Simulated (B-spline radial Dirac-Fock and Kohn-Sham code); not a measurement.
## Electron momentum distribution of Bk³⁺: Compton profiles

System: Bk³⁺ in the configuration 1s2 2s2 2p6 3s2 3p6 3d10 4s2 4p6 4d10 4f14 5s2 5p6 5d10 5f7 6s2 6p6 7s1 (not the ground configuration).

The computed values come from a radial finite-basis atomic code: the impulse approximation on Dirac-Fock orbitals of the configuration average with a finite nucleus. pz is in atomic units of momentum; subshell profiles are per electron, for a selection of subshells; open shells are spread over both j values by their weights.

```
 pz   J total   J 3p3/2   J 4f7/2   J 7s1/2
  0     10.44    0.0355    0.0433      1.15
0.1     10.36    0.0355    0.0433      1.08
0.2     10.13    0.0355    0.0433     0.892
0.3     9.823    0.0355    0.0433     0.654
0.4     9.489    0.0355    0.0433     0.429
0.5     9.172    0.0355    0.0433     0.259
0.6     8.884    0.0355    0.0433     0.157
0.8     8.350    0.0355    0.0433    0.0949
  1     7.798    0.0355    0.0433    0.0922
1.2     7.233    0.0355    0.0433    0.0768
1.4     6.713    0.0355    0.0433    0.0507
1.6     6.276    0.0355    0.0433    0.0286
1.8     5.918    0.0354    0.0433    0.0155
  2     5.617    0.0354    0.0433   0.00978
2.5     4.962    0.0354    0.0433   0.00784
  3     4.319    0.0353    0.0433   0.00668
  4     3.188    0.0349    0.0429   0.00221
  5     2.494    0.0341    0.0420  0.000907
  7     1.830    0.0312    0.0370  0.000677
 10     1.170    0.0239    0.0245  0.000130
 15    0.5852    0.0106   0.00845  7.83e-05
 20    0.3371   0.00357   0.00248  1.80e-05
 30    0.1376   0.00155  0.000221  9.23e-06
 40   0.06701   0.00132  2.53e-05  3.53e-06
 60   0.02228  0.000430    < 1e-6    < 1e-6
100  0.005451  3.57e-05    < 1e-6    < 1e-6
```

J(0) = 10.44. The 6p3/2 subshell gives the largest part, 15 %.

Mean momentum ⟨p⟩ by subshell (a.u.): 1s1/2 124, 2s1/2 43.9, 2p1/2 56.7, 2p3/2 44.0, 3s1/2 21.5, 3p1/2 25.6, 3p3/2 21.8, 3d3/2 26.2, 3d5/2 25.1, 4s1/2 11.6, 4p1/2 13.0, 4p3/2 11.5, 4d3/2 13.0, 4d5/2 12.5, 4f5/2 13.8, 4f7/2 13.6, 5s1/2 5.91, 5p1/2 6.37, 5p3/2 5.64, 5d3/2 5.77, 5d5/2 5.56, 5f5/2 4.64, 5f7/2 4.54, 6s1/2 2.57, 6p1/2 2.64, 6p3/2 2.23, 7s1/2 1.01.
